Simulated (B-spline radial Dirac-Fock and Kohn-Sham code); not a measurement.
## Magnetic form factor of the 3d shell of Po⁶²⁺

System: polonium as Po⁶²⁺ in the configuration [Ar] 3d4.

Level of theory: relativistic Hartree-Fock (Dirac-Fock) wave functions, averaged over the configuration; a B-spline atomic structure program. ⟨j_K⟩ is the integral of the 3d radial density with the spherical Bessel function j_K(4πsr), s = sin θ/λ.

```tsv
s (Å⁻¹)	⟨j0⟩	⟨j2⟩	⟨j4⟩
0	1.0000	0.0000	0.0000
0.05	0.9996	0.0002	0.0000
0.1	0.9982	0.0007	0.0000
0.15	0.9960	0.0016	0.0000
0.2	0.9929	0.0028	0.0000
0.25	0.9890	0.0044	0.0000
0.3	0.9842	0.0063	0.0000
0.35	0.9786	0.0085	0.0000
0.4	0.9721	0.0111	0.0001
0.45	0.9648	0.0140	0.0001
0.5	0.9567	0.0171	0.0001
0.6	0.9383	0.0243	0.0002
0.7	0.9170	0.0326	0.0005
0.8	0.8929	0.0418	0.0008
0.9	0.8665	0.0518	0.0012
1	0.8378	0.0624	0.0018
1.1	0.8072	0.0736	0.0025
1.2	0.7750	0.0852	0.0035
1.4	0.7067	0.1088	0.0061
1.6	0.6352	0.1321	0.0097
```

Radial moments of the shell: ⟨r²⟩ = 0.02401, ⟨r⁴⟩ = 0.0009634, ⟨r⁶⟩ = 5.819e-05 in powers of bohr.

Values without a named source are computed, but for edge energies of neutral atoms, which are taken from tables.
